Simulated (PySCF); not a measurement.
# Finite-field polarisability of C²⁺ (carbon, charge +2)

[He] 2s2, closed-shell 1S. All numbers are calculated (PySCF 2.14, the spin-free X2C one-electron Hamiltonian (Gaussian nucleus), in aug-cc-pVQZ-DK). Frozen: 1s2. Energy changes in a uniform field (μhartree):

```json
{"axis": "x", "F (au)": "0.0067", "HF": "-100.972", "MP2": "-95.566", "CCSD": "-85.996", "CCSD(T)": "-85.996"}
{"axis": "x", "F (au)": "0.0134", "HF": "-403.888", "MP2": "-382.277", "CCSD": "-344.028", "CCSD(T)": "-344.028"}
```

(1) Derive α along x at CCSD(T) from the two fields.

(2) And the mean polarisability at each level?

## Answers

(1) With ΔE = −αF²/2 − γF⁴/24, α = −(16 ΔE(F) − ΔE(2F))/(6F²) = 3.831 bohr³.

(2) HF 4.499, MP2 4.258, CCSD 3.831, CCSD(T) 3.831 bohr³.
